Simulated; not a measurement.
Gas-phase electronic energies from the program, PBE0-D4/def2-TZVP geometries. CCSD(T)/CBS is the MP2 limit (def2-TZVPP, def2-QZVPP) plus CCSD(T) − MP2 in def2-TZVPP, frozen cores. DFT in def2-TZVPP. B3LYP here is the variant with VWN-RPA as its local correlation; programs differ in this. HSE06 is defined as in plane-wave codes. One conformer a species, not always the lowest.

Reaction (redistribution): `COB(N)OC` + `O[SiH2][AlH2]` → `COB(O)OC` + `N[SiH2][AlH2]`

```csv
level,ΔE (kJ/mol),difference from CCSD(T)/CBS
LDA (SPW92),5.0,-1.3
PBE-D4,5.0,-1.3
revPBE-D4,5.5,-0.8
B97M-V,4.7,-1.6
B3LYP-D4,7.0,0.7
r2SCANh-D4,5.7,-0.6
BHLYP-D4,6.7,0.4
ωB97M-V,5.7,-0.6
PBE-QIDH,4.9,-1.4
BLYP,6.9,0.6
HSE06,4.4,-1.9
HF/def2-SVP,-7.9,-14.2
CCSD(T)/def2-SVP,-9.5,-15.8
MP2/def2-TZVPP,6.3,0.0
CCSD/def2-TZVPP,5.2,-1.1
HF/CBS(def2),6.1,-0.2
CCSD(T)/CBS,6.3,0
```

Largest T1 diagnostic among the species: 0.012.

At CCSD(T), def2-SVP lies −15.8 kJ/mol from the extrapolated value and def2-TZVPP −1.5 kJ/mol. Leaving LDA and LC-ωPBE aside and taking each functional with its dispersion term where it has one, the values, not all of them listed here, spread over 2.8 kJ/mol, from HSE06-D4 to BLYP-D4.

CCSD(T)/CBS has its own doubt, a few kJ/mol and more with outer-core shells, so smaller differences from it don't rank the levels.

Wall times of runs on species here (8 to 14 atoms): revPBE-D4/def2-TZVPP single point (4 runs), 1.2 to 2.8 s each; PBE0-D4/def2-TZVP vibrational analysis (4 runs), 69 s to 2.2 min each. They ran on 2 to 8 threads of various AMD EPYC, Arm Neoverse and Intel Xeon processors. The hosts were shared with other jobs. The program was a development build.
